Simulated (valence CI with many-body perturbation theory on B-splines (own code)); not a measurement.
**Hyperfine factors and g values of Ac XL**

Computed by relativistic CI+MBPT: four valence electrons over a frozen Dirac-Fock core [Kr] 4d10, a basis of 7 s, 7 p, 7 d, 7 f, 4 g, 2 h functions for each j, with the one-electron correlation potential Σ1 (screened to all orders), the two-electron term Σ2, the three-electron term Σ3, Breit, model QED; selected single and double excitations, second order for the rest, scaled by the run's own slope (own B-spline code, finite nucleus).

The last digits are not significant, and no measured levels were compared; by estimate large intervals hold to a few tenths of a per cent, small ones and those within an open d or f shell to about a per cent. Excitations out of the core, of the other parity, are not computed and may begin above about 231 eV (a cautious bound); beyond it only levels of the ground parity were kept, without lifetimes.

A/g_I is the dipole constant over the nuclear g factor μ/I (μ in nuclear magnetons, uniformly magnetised nucleus), B/Q the quadrupole constant per barn. Both hold the static response of the core; the bare values leave it out. Large factors of s and p1/2 electrons are usually good to 5 to 10 %; those of open d and f shells near neutrality can be off by tens of per cent, and small factors of p3/2, d and f electrons come from cancelling terms and can be off by a factor of two or in sign, in half-filled shells by more. B is blank for J = 1/2, where it vanishes, and for nearly pure S terms. Energies count from the lowest level. Levels with J = 0 are left out.

Levels are named by their leading jj configuration (3d3/2^4 stands for four electrons in 3d with j = 3/2), which in mixed levels can hold well under half, so a name can repeat and another be missing. Letters in brackets count levels of one name in rising energy.

```tsv
Level	E (eV)	g	A/g_I (MHz)	A/g_I bare	B/Q (MHz/b)	B/Q bare
(4f5/2^4) J=4	0.000	0.726	11100	10500	-6980	-6390
(4f5/2^4) J=2	5.463	0.870	10200	10100	6970	6400
(4f5/2^3 4f7/2) J=5 [a]	8.351	0.928	8300	8270	-5170	-4750
(4f5/2^3 4f7/2) J=4 [a]	11.960	0.972	8480	8650	-7870	-7160
(4f5/2^3 4f7/2) J=6 [a]	12.325	0.992	7760	7930	-1470	-1390
(4f5/2^3 4f7/2) J=1 [a]	12.714	0.213	20300	18800	1630	1480
(4f5/2^3 4f7/2) J=7	13.728	1.010	7710	7950	3930	3480
(4f5/2^3 4f7/2) J=3 [a]	14.173	1.001	7970	8200	-5550	-5060
(4f5/2^3 4f7/2) J=2 [a]	14.524	0.739	11500	11000	-3940	-3550
(4f5/2^3 4f7/2) J=8	14.612	1.022	7620	7900	9560	8550
(4f5/2^3 4f7/2) J=3 [b]	15.112	1.030	6930	7150	7240	6610
(4f5/2^3 4f7/2) J=2 [b]	15.881	1.402	2220	3410	-2430	-2320
(4f5/2^3 4f7/2) J=5 [b]	17.848	1.092	6420	6850	-162	-305
(4f5/2^2 4f7/2^2) J=6 [a]	20.223	0.969	7450	7490	-1300	-1180
(4f5/2^3 4f7/2) J=4 [b]	20.376	1.180	5120	5740	11900	10800
(4f5/2^2 4f7/2^2) J=7 [a]	22.031	1.041	6770	7030	1430	1240
(4f5/2^3 4f7/2) J=1 [b]	23.108	1.491	-1410	-266	3300	2990
(4f5/2^2 4f7/2^2) J=8 [a]	23.301	1.070	6580	6930	5590	4960
(4f5/2^3 4f7/2) J=4 [c]	23.666	1.118	5830	6290	-1380	-1360
(4f5/2^2 4f7/2^2) J=4 [a]	24.272	1.009	7710	7940	-6940	-6280
(4f5/2^2 4f7/2^2) J=2 [a]	24.711	1.147	5260	5760	4610	4210
(4f5/2^2 4f7/2^2) J=5 [a]	24.860	1.141	5700	6230	6410	5790
(4f5/2^2 4f7/2^2) J=3 [a]	25.074	0.947	7940	7950	-5100	-4660
(4f5/2^3 4f7/2) J=6 [b]	25.233	1.116	6370	6880	7480	6670
(4f5/2^2 4f7/2^2) J=5 [b]	25.364	1.111	5640	6050	5720	5130
(4f5/2^2 4f7/2^2) J=2 [b]	25.428	1.166	3850	4270	921	760
(4f5/2^2 4f7/2^2) J=3 [b]	26.071	1.222	4230	4930	-97.7	-125
(4f5/2^2 4f7/2^2) J=1 [a]	26.125	1.023	7680	7970	-924	-865
(4f5/2^2 4f7/2^2) J=9	27.018	1.036	6980	7240	16700	15100
(4f5/2^2 4f7/2^2) J=8 [b]	27.168	1.009	7330	7520	8710	7960
(4f5/2^2 4f7/2^2) J=4 [b]	27.685	1.179	4260	4780	1490	1250
(4f5/2^2 4f7/2^2) J=2 [c]	27.759	1.194	4880	5530	1620	1490
(4f5/2^2 4f7/2^2) J=5 [c]	27.956	1.063	7060	7440	-2750	-2500
(4f5/2^2 4f7/2^2) J=2 [d]	28.554	0.844	10500	10400	1150	1110
(4f5/2^2 4f7/2^2) J=6 [b]	28.570	1.045	6840	7120	470	394
(4f5/2^2 4f7/2^2) J=7 [b]	29.732	1.056	6970	7310	4600	4160
(4f5/2^2 4f7/2^2) J=3 [c]	30.425	1.126	5490	5950	5630	5110
(4f5/2^2 4f7/2^2) J=6 [c]	30.618	1.059	6820	7150	-1780	-1660
```

Task: Take the isotope of mass number 227, with I = 3/2, μ = 1.1 μN and Q = 1.74 b. What is the hyperfine structure of (4f5/2^4) J=2?

Result: From the table A = 7480 MHz, B = 12100 MHz. Shifts from the centre of gravity in MHz: F = 1/2: -23100, F = 3/2: -22400, F = 5/2: -11300, F = 7/2: 25500.

Run time: the calculation behind this took 2.8 min of wall time on one thread of Intel Xeon at 2.3 GHz. The host was shared, so the time is rough.
